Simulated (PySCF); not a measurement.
Species: HfF4(en), C2H8F4HfN2 (singlet state).
Z-matrix (Å and degrees, PBE0-D3(BJ)/def2-SVP geometry), rows numbered from 1:
```
Hf
F   1  1.9658
F   1  1.9662  2  146.74
N   1  2.4152  2   76.15  3    37.76
C   4  1.4641  1  110.74  2   -95.99
C   5  1.5191  4  110.08  1    42.88
N   6  1.4641  5  110.10  4   -58.30
H   4  1.0210  1  105.03  2    24.11
H   4  1.0196  1  110.97  2   140.13
H   5  1.1035  4  112.57  1   165.33
H   5  1.1006  4  107.45  1   -76.43
H   6  1.1007  5  109.60  4    59.70
H   6  1.1035  5  109.50  4   177.43
H   7  1.0210  1  104.84  2  -175.72
H   7  1.0196  1  111.18  2   -59.73
F   1  1.9335  2   99.73  3  -123.66
F   1  1.9340  2   99.19  3   123.85
```

Level of theory: PBE0-D3(BJ)/def2-SVP geometry optimisation, gas phase, def2 core potentials past Kr (PySCF 2.14.0).

Masses are those of the commonest isotopes; rigid-rotor values at the optimised geometry. The values belong to one conformer.

Task: Give the principal moments of inertia and the rotational constants in GHz.

Result: Ia = 328.23, Ib = 559.52, Ic = 599.94 u·Å²; 505379 MHz·u·Å²/I gives 1540, 903.2 and 842.4 MHz, that is A = 1.5397, B = 0.9032, C = 0.8424 GHz.

Task: What kind of rotor is it?

Result: An asymmetric top: κ = (2 × 903.2 − 1540 − 842.4)/(1540 − 842.4) = -0.83.

Task: Is it planar, by Δ = Ic − Ia − Ib?

Result: Not planar: Δ = Ic − Ia − Ib = -287.82 u·Å². For a rigid frame Δ = −2 Σ m c², so Σ m c² = 143.91 u·Å² lies off the ab plane: 6.79 from hydrogen and 137.12 from heavier atoms. The atom farthest from that plane is 1.87 Å away.

Task: Give the other two planar moments, Paa and Pbb, and the rms extents of the mass along the axes.

Result: Paa = Σ m a² = (Ib + Ic − Ia)/2 = 415.61 and Pbb = Σ m b² = (Ia + Ic − Ib)/2 = 184.32 u·Å². With the mass M = 316.01 u, the rms extents √(P/M) along a, b and c are 1.15, 0.76, 0.67 Å.

Task: Which types of transition are allowed, and where do some lines up to J = 3 fall?

Result: The dipole components are |μa| = 7.95 D, |μb| = 0.00 D, |μc| = 0.00 D; the symmetry axis of this C2 structure is a, so μb and μc vanish by symmetry and there are no b-type or c-type lines. Some lines, for components of 0.1 D or more:

```json
{"type": "a", "branch": "Q", "J(Ka,Kc)": "3(1,2) ← 3(1,3)", "MHz": "365", "lower level (cm⁻¹)": "0.365"}
{"type": "a", "branch": "R", "J(Ka,Kc)": "1(0,1) ← 0(0,0)", "MHz": "1746", "lower level (cm⁻¹)": "0.000"}
{"type": "a", "branch": "R", "J(Ka,Kc)": "2(1,2) ← 1(1,1)", "MHz": "3430", "lower level (cm⁻¹)": "0.079"}
{"type": "a", "branch": "R", "J(Ka,Kc)": "2(0,2) ← 1(0,1)", "MHz": "3487", "lower level (cm⁻¹)": "0.058"}
{"type": "a", "branch": "R", "J(Ka,Kc)": "2(1,1) ← 1(1,0)", "MHz": "3552", "lower level (cm⁻¹)": "0.081"}
{"type": "a", "branch": "R", "J(Ka,Kc)": "3(1,3) ← 2(1,2)", "MHz": "5143", "lower level (cm⁻¹)": "0.194"}
{"type": "a", "branch": "R", "J(Ka,Kc)": "3(0,3) ← 2(0,2)", "MHz": "5220", "lower level (cm⁻¹)": "0.175"}
{"type": "a", "branch": "R", "J(Ka,Kc)": "3(2,2) ← 2(2,1)", "MHz": "5237", "lower level (cm⁻¹)": "0.264"}
{"type": "a", "branch": "R", "J(Ka,Kc)": "3(2,1) ← 2(2,0)", "MHz": "5253", "lower level (cm⁻¹)": "0.264"}
{"type": "a", "branch": "R", "J(Ka,Kc)": "3(1,2) ← 2(1,1)", "MHz": "5325", "lower level (cm⁻¹)": "0.200"}
```

Task: Estimate the classical rotational partition function at 50 K, 298.15 K and 500 K.

Result: Point group C2, symmetry number σ = 2; q = (√π/σ)·√((kT/h)³/(ABC)), k/h = 20836.6 MHz/K: 27500 at 50 K, 401000 at 298.15 K, 871000 at 500 K.

No frequency check. Constants of a rigid frame at the computed geometry: no zero-point averaging, no centrifugal distortion. Quadrupole hyperfine structure (14N) is left out.

The run took 7.8 min wall on Arm Neoverse N1, one thread, no GPU, shared host with 64 logical CPUs at a one-minute load of 60, and the process peaked at 0.79 GiB of memory. These figures are those of the optimisation.
